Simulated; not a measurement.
CCl₂F, charge +1, singlet, geometry from GFN2-xTB (a state made from the parent by changing its charge), with bond 1-2 at 1.8 times its length; CASSCF(2,3)/6-31G.

Input for the program:
Input:
```yaml
crystal:
  periodic: [false, false, false]
  atoms:
    - {symbol: F, position_ang: [-0.07453400, 2.60206525, -0.03446868]}
    - {symbol: C, position_ang: [-0.00783671, 0.27358813, -0.00362413]}
    - {symbol: Cl, position_ang: [1.47350497, -0.42079550, 0.04394870]}
    - {symbol: Cl, position_ang: [-1.44697337, -0.50545200, -0.03167901]}
basis:
  gaussian:
    orbitals: 6-31G
hamiltonian:
  xc: hf
total_charge: 1
magnetization: {spin_polarized: false}
correlation: {active_space: {window: {electrons: 2, orbitals: 3}}}
```

What does the program print? Leave out banner, timings and long lists.


```
Functional definition: HF
484 factors; integrals over basis functions are off by at most 2.2e-4 eV
mean field evaluation 1: about -28710.8731 eV, gradient 6.3e1 eV
mean field evaluation 2: about -28711.0456 eV, gradient 6.2e1 eV
mean field evaluation 4: about -28718.5890 eV, gradient 2.9e1 eV
mean field evaluation 8: about -28722.3376 eV, gradient 4.3e0 eV
mean field evaluation 16: about -28722.3885 eV, gradient 8.5e-4 eV
mean field evaluation 32: about -28722.3835 eV, gradient 7.2e-1 eV
mean field -28722.38846126 eV, -1055.5283072172 hartree, gradient 1.4e-6 eV, S^2 0.000000; 1 other end points of the search recorded, 0 dependent functions left out
reference -28722.38846126 eV, -1055.5283072172 hartree; 24, 24 occupied and 20, 20 virtual orbitals, 484 factors
state -28726.20574213 eV, -1055.6685897018 hartree
Total energy: -28726.20574213 eV, -1055.6685897018 hartree
```
